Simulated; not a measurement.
Values are calculated unless marked as measured or tabulated.
Question: The astatine ion At2+, [Hg] 6p3. Code: a radial shooting solver on a logarithmic mesh with Libxc functionals. Model: non-relativistic Kohn-Sham, r2SCAN, spin-polarised, spherical densities, point nucleus; meta-GGA in the generalised Kohn-Sham scheme. Every spin shell is full or empty, so the densities are truly spherical. Functionals are evaluated on that one density, not self-consistently. Rank these exchange functionals by their error against the exact value of the orbitals, and give that value: LDA, B88, revPBE, PW86, SOGGA, EV93, TPSS, SCAN, r2SCAN, MS2, MVS.

Answer: Exact: -379.824 hartree. From best to worst, with 100 (|E| - |E exact|)/|E exact| (equal figures are ties): SCAN +0.02, B88 +0.02, MVS +0.06, r2SCAN -0.21, revPBE -0.30, PW86 -0.45, TPSS -0.48, EV93 -0.57, MS2 -0.70, SOGGA -1.80, LDA -3.75.

The calculation behind this took 0.27 s on one thread (processor not recorded).
